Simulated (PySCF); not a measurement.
C3H6GeO. Atoms are numbered in the order given.

```xyz
11

C      0.3181     3.6990     0.0000
C     -0.1084     2.5635     0.0000
C     -0.6431     1.1996     0.0000
O      0.4163     0.2594     0.0000
Ge     0.0404    -1.4953     0.0000
H      0.7019     4.7015     0.0000
H     -1.2932     1.0752    -0.8901
H     -1.2932     1.0752     0.8901
H      1.4131    -2.1713     0.0000
H     -0.7762    -1.8395    -1.2628
H     -0.7762    -1.8395     1.2628
```

Geometry optimised at TPSSh-D3(BJ)/def2-SVP. This is a generated structure with no PubChem entry under its InChIKey; it may be hypothetical. One conformer was computed; it need not be the lowest.

Computed with PBE/def2-TZVP in PySCF.

Atomic charges (e):

```tsv
atom	meta-Löwdin	IAO
C1	-0.21	-0.23
C2	-0.03	-0.02
C3	-0.01	-0.07
O4	-0.55	-0.57
Ge5	0.55	0.65
H6	0.17	0.20
H7	0.12	0.15
H8	0.12	0.15
H9	-0.04	-0.06
H10	-0.06	-0.09
H11	-0.06	-0.09
```
